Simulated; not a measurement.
All-electron atom: the fermium ion Fm+ in [Rn] 5f12 7s1.

All-electron calculation, Dirac Kohn-Sham, BLYP, spin-unpolarised, spherical densities, point nucleus; open shells are shared between the two j in proportion to 2j + 1; speed of light set to 411.108 atomic units (3 times the physical value, a model run). Program: a radial shooting solver on a logarithmic mesh with Libxc functionals.

Energy parts (eV):
| part | energy |
|---|---|
| total | -859642.62 |
| kinetic | 876456.74 |
| electron-nucleus | -2055071.07 |
| Hartree | 332728.69 |
| exchange-correlation | -13756.98 |

Orbitals (lengths in bohr, moments of r in powers of bohr; <r^-3> diverges for s and p1/2):
orbital,occ.,eigenvalue (eV),<1/r>,<r^-3>,<r^2>,small-component weight
1s1/2,2,-121343.1,102.5,-,0.0002946,1.48e-02
2s1/2,2,-21580.42,24.56,-,0.004471,3.38e-03
2p1/2,2,-20933.61,24.61,-,0.003254,3.40e-03
2p3/2,4,-20484.94,23.87,37590,0.003380,3.34e-03
3s1/2,2,-5588.097,9.668,-,0.02680,1.19e-03
3p1/2,2,-5268.013,9.633,-,0.02430,1.19e-03
3p3/2,4,-5164.512,9.435,8769,0.02492,1.17e-03
3d3/2,4,-4575.838,9.392,1608,0.01868,1.16e-03
3d5/2,6,-4547.517,9.333,1556,0.01885,1.16e-03
4s1/2,2,-1471.184,4.427,-,0.1174,4.42e-04
4p1/2,2,-1319.271,4.353,-,0.1167,4.32e-04
4p3/2,4,-1291.432,4.282,2366,0.1193,4.25e-04
4d3/2,4,-1011.350,4.141,404.4,0.1159,4.03e-04
4d5/2,6,-1004.313,4.121,390.1,0.1167,4.01e-04
4f5/2,6,-615.0212,3.911,104.9,0.1045,3.65e-04
4f7/2,8,-612.8588,3.902,104.0,0.1049,3.64e-04
5s1/2,2,-324.3344,2.102,-,0.4755,1.50e-04
5p1/2,2,-262.2788,2.011,-,0.5113,1.40e-04
5p3/2,4,-255.1594,1.982,605.1,0.5230,1.37e-04
5d3/2,4,-146.8525,1.781,88.18,0.6298,1.14e-04
5d5/2,6,-145.3292,1.773,84.86,0.6349,1.13e-04
6s1/2,2,-46.3340,0.8626,-,2.505,3.14e-05
6p1/2,2,-29.5990,0.7543,-,3.256,2.40e-05
6p3/2,4,-28.6191,0.7409,82.78,3.364,2.32e-05
5f5/2,5.14286,-18.8497,1.289,12.77,1.292,6.38e-05
5f7/2,6.85714,-18.5953,1.285,12.61,1.302,6.34e-05
7s1/2,1,-8.0105,0.3023,-,18.69,3.93e-06

The highest occupied level is 7s1/2 at -8.010 eV. The density falls to 0.001 e/bohr^3 at r = 4.57 bohr.

Timing: the run behind this needed 0.29 s on one thread (processor not recorded).
